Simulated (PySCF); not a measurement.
Species: C₈H₈N (doublet state).
Structure used (GFN2-xTB), in Å, numbered top down from 1:
```
atom  x, y, z in Å
N1     2.6701    1.0298    0.7775
C2     2.6176   -0.1040    0.3498
C3     1.6728   -1.1448   -0.1278
C4     0.3101   -0.5647   -0.2115
C5    -0.3837   -0.1017   -1.2596
C6    -1.6236    0.4904   -0.6893
C7    -1.3125    1.0419    0.6890
C8    -0.5199   -0.2177    0.9839
C9    -1.9797   -0.2478    0.5869
H10    1.9132    1.6988    0.9354
H11    1.7191   -1.9738    0.5831
H12    2.0130   -1.5030   -1.1014
H13   -0.1463   -0.1357   -2.3041
H14   -2.3851    0.9322   -1.3139
H15   -1.5043    1.9591    1.2057
H16   -0.2000   -0.4633    1.9862
H17   -2.8680   -0.6838    0.9925
```

The hyperfine couplings belong to this conformer and change with its torsions.

As a line formula: `[H]/N=[C]\CC1=C[C@@H]2[C@@H]3[C@H]1[C@H]23` [radical].

Level of theory: PySCF 2.14.0, UKS B3LYP, pcH-1 on C H N, non-relativistic, mean-field spin-orbit, GIAO. One conformer (not necessarily the lowest) at the GFN2-xTB geometry, without solvent, vibrations or thermal averaging. A GFN2-xTB geometry isn't a minimum of the functional, and hyperfine couplings can be far from their values at a DFT geometry. The SCF solution wasn't tested for stability.

Problem. Predict the first-order ENDOR lines of N1, H10, H13, H11/H12 and H14 under fast tumbling at B = 3373.0 mT (W band).

Solution. ν± = |νn ± a/2|, one line for each electron-spin manifold; νn = |g_N| × 7.62259 MHz/T × B.

| nuclei | isotope | g_N | νn (MHz) | a_iso (MHz) | lower line (MHz) | upper line (MHz) |
| --- | --- | --- | --- | --- | --- | --- |
| N1 | 14N | 0.4038 | 10.38 | 125.62 | 52.43 | 73.19 |
| H10 | 1H | 5.5857 | 143.61 | 230.63 | 28.30 | 258.93 |
| H13 | 1H | 5.5857 | 143.61 | -3.90 | 141.66 | 145.56 |
| H11/H12 | 1H | 5.5857 | 143.61 | 2.36 | 142.43 | 144.79 |
| H14 | 1H | 5.5857 | 143.61 | 0.77 | 143.23 | 144.00 |

Problem. Which pairs are centred on the nuclear Larmor frequency, and which on half the coupling?

Solution. Centred on νn, since |a| < 2νn: H10, H13, H11/H12 and H14. Centred on |a|/2 and split by 2νn: N1.

Problem. At what field would the lower line of H10 fall to zero frequency?

Solution. Where νn = |a|/2, that is B = 115.32 MHz/(5.5857 × 7.62259 MHz/T) = 2710 mT, as far as first order holds there.

Nuclei that the bonding pattern makes equivalent are averaged, as if the motion that swaps them (rotation, inversion, ring flip) were fast. The 1H value of +2.4 MHz is a mean of couplings from -1.7 to 6.4 MHz in this one geometry, not an average over conformers.

The Mulliken spin populations are largest on C2 (+0.68), N1 (+0.12), H10 (+0.11) and C5 (+0.08). C2 is the only atom above +0.15.

Run time: the PySCF run behind this (17 atoms in its input) took 3.8 min on one thread of Intel Xeon at 2.5 GHz, with a peak memory of 1.1 GiB. The host was shared with other jobs.
